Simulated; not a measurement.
`S[SiH2][CH2][GeH3]` + BH₃ → `B[SiH2][CH2][GeH3]` + H₂S  (formal exchange of groups at the Si–S bond)

Isolated molecules relaxed with PBE0-D4/def2-TZVP; ΔE leaves out vibrations. CCSD(T)/CBS adds triple-zeta CCSD(T) − MP2 to the extrapolated MP2 energy (def2 sets, frozen cores). This one scheme is used for every species. DFT in def2-TZVPP. For Ge outer-core shells are correlated without core-valence functions, which leaves a few kJ/mol of doubt a bond. Scalar relativity is left out up to krypton. Each species was taken in one conformer, which may not be the lowest.

```csv
level,ΔE (kJ/mol)
PBE,67.8
PBE0,73.1
```

(1) What does CCSD(T)/CBS give? (An estimate is asked.)

Largest T1 diagnostic among the species: 0.011.

Results:

(1) The calculation gave: +81.3 kJ/mol. The listed levels differ from it by -13.5, -8.2 kJ/mol.

From PBE to PBE0 (25 % exact exchange), in def2-TZVPP and without D4, ΔE moves by +5.3 kJ/mol. The D4 term adds +6.6 kJ/mol with B3LYP and +3.5 kJ/mol with PBE0; it sums over pairs of atoms, weighted by their polarisabilities, and B3LYP, whose exchange is more repulsive, gets the larger term.

CCSD(T)/CBS has its own doubt, a few kJ/mol and more with outer-core shells, so smaller differences from it don't rank the levels.

B3LYP here is the variant with VWN-RPA as its local correlation; programs differ in this.

Wall-clock times of runs on species here (3 to 13 atoms): PBE0-D4/def2-TZVPP single point (4 runs), 0.25 to 6 s each; CCSD(T)/def2-TZVPP single point (4 runs), 0.3 s to 5 min each. They ran on 2 to 4 threads of Arm Neoverse V1 or Intel Xeon Platinum 8581C (where recorded). Some hosts were shared, so the times are rough. The program was a development build.
